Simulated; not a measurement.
Results of a calculation; reference values are marked as such.
Initial-state core-level shifts of neutral copernicium when its valence configuration changes from [Rn] 5f14 6d10 7s2. Code: a radial shooting solver on a logarithmic mesh with Libxc functionals. Model: scalar-relativistic Kohn-Sham, PBE, spin-polarised, spherical densities, finite nucleus; open shells are filled with parallel spins first (spin-orbit coupling, left out, can overturn this in heavy ions); Fermi nuclear charge, rms radius 6.07 fm (estimated from 0.836 A^(1/3) + 0.57 fm). Shifts are changes of the shell-averaged eigenvalues in eV (positive: less bound); the change of the density at the nucleus, which sets a Mossbauer isomer shift, is in e/bohr^3, on a base of 4.054e+07.

[
 {"valence": "5f14 6d9 7s2 7p1", "3s": "-4.599", "4f": "-4.583", "5p": "-4.567", "6s": "-4.524", "density at nucleus": "+407"},
 {"valence": "5f13.5 6d9.5 7s2 7p1", "3s": "-9.555", "4f": "-9.384", "5p": "-8.717", "6s": "-6.710", "density at nucleus": "+849"},
 {"valence": "5f13 6d10 7s2 7p1", "3s": "-14.559", "4f": "-14.224", "5p": "-12.876", "6s": "-8.878", "density at nucleus": "+1293"},
 {"valence": "5f13.5 6d10 7s2 7p0.5", "3s": "-7.289", "4f": "-7.128", "5p": "-6.472", "6s": "-4.493", "density at nucleus": "+645"},
 {"valence": "5f14 6d10 7s1.5 7p0.5", "3s": "-1.409", "4f": "-1.414", "5p": "-1.417", "6s": "-1.419", "density at nucleus": "-774"},
 {"valence": "5f12 6d10 7s2 7p2", "3s": "-29.292", "4f": "-28.566", "5p": "-25.719", "6s": "-17.563", "density at nucleus": "+2614"},
 {"valence": "5f14 6d9.5 7s2 7p0.5", "3s": "-2.383", "4f": "-2.376", "5p": "-2.369", "6s": "-2.352", "density at nucleus": "+208"},
 {"valence": "5f14 6d10 7s1 7p1", "3s": "-2.576", "4f": "-2.588", "5p": "-2.593", "6s": "-2.596", "density at nucleus": "-1624"},
 {"valence": "5f12 6d10 7s1 7p3", "3s": "-31.236", "4f": "-30.520", "5p": "-27.672", "6s": "-19.506", "density at nucleus": "+433"}
]

Timing: 10 timed runs behind this took 0.34 to 0.37 s of wall time each (median 0.37 s), on one thread (processor not recorded).
